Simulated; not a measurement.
## One elementary step

Start structure (Si2H5Cl3O, closed shell), relaxed at PBE0-D4/def2-TZVP:

```xyz
11
angstrom
Si -1.2422 0.3376 -0.2769
Si 0.1337 -1.4711 0.2820
Cl -3.1831 -0.2728 -0.5117
Cl -1.2687 1.7993 1.1703
Cl -0.7033 1.2364 -2.0472
H 1.5457 1.6339 0.7712
O 1.7924 0.9463 0.1460
H 0.7336 -1.2504 1.6174
H -0.7558 -2.6635 0.3378
H 1.1502 -1.6728 -0.7752
H 1.7978 1.3770 -0.7137
```

The step: Si₂H₃Cl₃ ([SiH3][Si]([Cl])([Cl])[Cl]) + H₂O → SiHCl₃O ([OH][Si]([Cl])([Cl])[Cl]) + SiH₄; bonds formed: Si1–O7, Si2–H6; bonds broken: Si1–Si2, H6–O7. Basis: def2-TZVPP and def2-QZVPP; cores frozen in the correlated methods. Extrapolation: Hartree–Fock as exp(−7.88 √X), correlation as X^−2.97. Energies below are by CCSD(T) at an estimated basis limit (MP2 extrapolated from triple and quadruple zeta, plus CCSD(T) − MP2 in triple zeta).

Problem. What are the electronic barrier and the energy of the step, from the start structure to the end structure? (To be estimated.)

Solution. By the calculation: Barrier 199.5 kJ/mol; step energy -90.0 kJ/mol (downhill); reverse barrier, their difference, 289.5 kJ/mol. Barrier and step energy count from the start structure, the reverse barrier from the end structure.

The saddle point: One imaginary mode of 1143i cm⁻¹.
```csv
pair,start (Å),saddle (Å),end (Å)
Si1–O7,3.12,1.78,1.62
Si2–H6,3.45,1.95,1.48
Si1–Si2,2.34,2.69,4.39
H6–O7,0.96,1.13,3.16
```

Zero-point energy (harmonic, PBE0-D4): ZPE is 143.8 kJ/mol at the start and 131.9 kJ/mol at the saddle, so the barrier goes from 199.5 to 187.6 kJ/mol.

The T1 diagnostic stays at or below 0.012.

Labels in which every atom is bracketed show which atoms are joined, not bond orders.

For scale, one of the runs: CCSD(T)/def2-TZVPP, 311 basis functions, launched by `dft run in.yaml --threads 4 --pin off --events-out ev --progress --plain --max-ram 66560MiB --backend cuda --devices 0, --max-vram 37GiB`. Time: 9.5 s of wall clock on 4 CPU threads of an AMD EPYC 7R13 and a share of one NVIDIA H100; the host was shared. Peak host memory: 0.83 GiB.
